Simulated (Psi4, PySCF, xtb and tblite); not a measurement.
Relaxed torsion scan: SMILES N#C[SiH2][SiH2]C#N. Scanned: dihedral C2–Si3–Si4–C5; all other coordinates were relaxed at B3LYP-D3(BJ)/def2-SVP. Points at φ and −φ are mirror images. Heavy atoms are numbered in the order of the SMILES N#C[SiH2][SiH2]C#N, hydrogens after them in the order of the atoms that carry them; the mirror image has the same energies with the sign of each dihedral reversed.

Levels: wB97M-V/def2-TZVP // B3LYP-D3(BJ)/def2-SVP (Psi4); GFN2-xTB, on its own relaxed geometries (the stored frames are those of B3LYP-D3(BJ)/def2-SVP) (xtb and tblite); RKS-B3LYP/6-31G* = PySCF with restricted B3LYP/6-31G*, spherical d, density fitting // B3LYP-D3(BJ)/def2-SVP.

Energies in kcal/mol, each method relative to its own lowest point.

| φ / ° | wB97M-V/def2-TZVP | GFN2-xTB | RKS-B3LYP/6-31G* |
|---|---|---|---|
| -150 | 0.53 | 0.10 | 0.52 |
| -120 | 1.17 | 0.31 | 1.09 |
| -90 | 0.84 | 0.53 | 0.78 |
| -60 | 0.64 | 0.78 | 0.69 |
| -30 | 1.49 | 1.07 | 1.50 |
| 0 | 2.16 | 1.22 | 2.08 |
| 30 | 1.49 | 1.07 | 1.50 |
| 60 | 0.64 | 0.78 | 0.69 |
| 90 | 0.84 | 0.53 | 0.78 |
| 120 | 1.17 | 0.31 | 1.09 |
| 150 | 0.53 | 0.10 | 0.52 |
| 180 | 0.00 | 0.00 | 0.00 |
